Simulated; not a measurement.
Values are calculated unless marked as measured or tabulated.
All-electron atom: Pr4+ in [Kr] 4d10 4f1 5s1.5 5p6 6p0.5 (fractional occupations, a model configuration). Level of theory: Dirac Kohn-Sham, PBE, spin-unpolarised, spherical densities, finite nucleus; open shells are shared between the two j in proportion to 2j + 1; Fermi nuclear charge, rms radius 4.8919 fm (a radial shooting solver on a logarithmic mesh with Libxc functionals).

Unscreened Slater integrals over Kohn-Sham orbitals (cm^-1). Large and small components are both included. Empty in this configuration: 5d3/2.

integral,value
"F0(6p3/2,6p3/2)",56656
"F2(6p3/2,6p3/2)",31187
"F0(6p3/2,6p1/2)",57504
"G2(6p3/2,6p1/2)",31458
"F0(6p3/2,4f7/2)",74166
"F2(6p3/2,4f7/2)",13294
"G2(6p3/2,4f7/2)",3559.1
"G4(6p3/2,4f7/2)",3337.9
"F0(6p3/2,4f5/2)",74208
"F2(6p3/2,4f5/2)",13212
"G2(6p3/2,4f5/2)",3534.0
"G4(6p3/2,4f5/2)",3313.7
"F0(6p3/2,5d3/2)",66979
"F2(6p3/2,5d3/2)",25854
"G1(6p3/2,5d3/2)",9977.4
"G3(6p3/2,5d3/2)",9140.3
"F0(6p1/2,6p1/2)",58415
"F0(6p1/2,4f7/2)",76261
"G4(6p1/2,4f7/2)",3542.9
"F0(6p1/2,4f5/2)",76306
"G2(6p1/2,4f5/2)",3760.1
"F0(6p1/2,5d3/2)",68647
"G1(6p1/2,5d3/2)",11738
"F0(4f7/2,4f7/2)",218530
"F2(4f7/2,4f7/2)",105030
"F4(4f7/2,4f7/2)",66118
"F6(4f7/2,4f7/2)",47627
"F0(4f7/2,4f5/2)",219280
"F2(4f7/2,4f5/2)",105390
"F4(4f7/2,4f5/2)",66341
"G2(4f7/2,4f5/2)",105210
"G4(4f7/2,4f5/2)",66236
"G6(4f7/2,4f5/2)",47714
"F0(4f7/2,5d3/2)",120550
"F2(4f7/2,5d3/2)",36236
"G3(4f7/2,5d3/2)",14444
"G5(4f7/2,5d3/2)",11234
"F0(4f5/2,4f5/2)",220050
"F2(4f5/2,4f5/2)",105750
"F4(4f5/2,4f5/2)",66571
"F0(4f5/2,5d3/2)",120680
"F2(4f5/2,5d3/2)",36033
"G1(4f5/2,5d3/2)",16634
"G3(4f5/2,5d3/2)",14269
"F0(5d3/2,5d3/2)",97289
"F2(5d3/2,5d3/2)",52108

Run time: the run behind this took 0.23 s of wall time on one thread (processor not recorded).
